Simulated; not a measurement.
Ionisation of the thorium ion Th3+, [Rn] 5f1, to [Rn] as the strength of local exchange is varied. Method: scalar-relativistic Kohn-Sham, Slater X-alpha exchange (alpha = 2/3 is LDA exchange), no correlation, spin-unpolarised, spherical densities, finite nucleus; Fermi nuclear charge, rms radius 5.7848 fm; computed with a radial shooting solver on a logarithmic mesh with Libxc functionals.

alpha  E(Th3+) (hartree)  exchange (hartree)  IE (eV)  -e of the level emptied (eV)  <r> of it (bohr)
0.62         -26379.1107           -399.6284   26.891                   20.449 (5f)             1.625
0.647        -26396.6512           -417.3061   27.481                   20.982 (5f)             1.607
0.667        -26409.6517           -430.4154   27.923                   21.381 (5f)             1.594
0.759        -26469.5354           -490.8796   30.002                   23.275 (5f)             1.541
0.873        -26543.9252           -566.1696   32.683                   25.741 (5f)             1.484
0.982        -26615.2448           -638.5372   35.352                   28.216 (5f)             1.436
0.986        -26617.8656           -641.1999   35.452                   28.309 (5f)             1.435

NIST Atomic Spectra Database: 28.65 eV (measured). The Delta-SCF value meets it near alpha = 0.70. Spin polarisation and multiplet splitting are left out, so open shells lie too high by an amount that depends on their filling. Spin-orbit splitting is averaged out at the scalar-relativistic level.

Beside tabulated values, note that spin-unpolarised runs miss the spin-polarisation part of the exchange energy of open shells, and scalar-relativistic runs lack spin-orbit coupling.

Cost: 14 timed runs behind this took 0.15 to 0.17 s of wall time each (median 0.16 s), on one thread (processor not recorded).
